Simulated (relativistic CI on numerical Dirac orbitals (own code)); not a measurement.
**Pa²⁰⁺: sensitivity of the levels to the model**

Base calculation: Dirac-Coulomb-Breit CI, separate exchange-only KLI orbitals for each configuration, a model potential for QED, unscaled Slater integrals.

Configuration list (outside the closed core [Kr] 4d10 4f14): 5s²5p⁶5d³, 5s²5p⁶5d²5f, 5s²5p⁵5d⁴, 5s²5p⁶5d²6s, 5s²5p⁶5d²5g, 5s5p⁶5d⁴, 5s²5p⁶5d²6p, 5s²5p⁶5d5f6s, 5s²5p⁶5d6s6p, 5s²5p⁶5d²6d, 5s²5p⁶5d5f², 5s²5p⁶5f³, 5s²5p⁶5f²6s, 5s²5p⁶5f²5g, 5s²5p⁶5f²6p, 5s²5p⁶5d6s², 5s²5p⁶5f6s², 5s²5p⁶5g6s², 5s²5p⁶6s²6p, 5s²5p⁶5d5g², 5s²5p⁶5f5g², 5s²5p⁶5g²6s, 5s²5p⁶5g³, 5s²5p⁶5g²6p, 5p⁶5d⁵, 5p⁵5d⁶, 5s²5p⁶5d5f6p, 5s²5p⁶5f6s6p, 5s²5p⁶5f5g6p, 5s²5p⁶5f6p². Double excitations out of closed p, d and f shells are left out; levels of such configurations are missing from the list, as are those of other unlisted configurations, and high levels can miss mixing partners. These lack a partner that the ground configuration has and come out too high: 5s²5p⁶5d²6d.

Variants: (1) valence Slater integrals scaled by 0.9; (2) only the first configuration; (3) one mean potential for all configurations. Shifts of the energy above 5s²5p⁶5d³ ⁴F3/2, in cm⁻¹, for the lowest level and the first level of each name with at least 55 % of one term (blank where a level changes its place among those of its configuration and J or its character, or is not in the variant):

```tsv
Level	Base	Δ(1)	Δ(2)	Δ(3)
5s²5p⁶5d³ ⁴F3/2	0	0	0	0
5s²5p⁶5d³ ⁴F5/2	61898	+1193	-1206	-47
5s²5p⁶5d³ ⁴P1/2	81387	-675	+1228	-50
5s²5p⁶5d³ ⁴F7/2	140963	+529	-1097	-97
5s²5p⁶5d³ ²P1/2	159813	-877	+1537	-101
5s²5p⁶5d³ ²H11/2	167874	-1935	-1581	-107
5s²5p⁶5d³ ²F7/2	181290	-3188	+1616	-104
5s²5p⁶5d³ ²D3/2	208909	-4632	+3804	-110
5s²5p⁵5d⁴ ⁴I°15/2	919856	+3007		-808
5s²5p⁶5d²6s ⁴F3/2	922254	-148		-970
```

At this charge energies of transitions that change n are usually good to better than 1 %, and those within a shell (Δn = 0) to a few per cent. Terms inside the open d or f shell come out 10 to 20 % too wide with unscaled integrals.

Ionisation energy from the two ground configurations alone: base 487.738 eV. The NIST ASD value (theoretical) is 488 eV.

LS names give the leading component of a level, which can be under half, so a name can repeat, a term be missing and a line seem to break the LS rules.

Cost: 4 timed runs behind this took 0.14 to 4.8 s of wall time each, on one thread of Arm Neoverse N1. The hosts were shared with other jobs, which can slow a run.
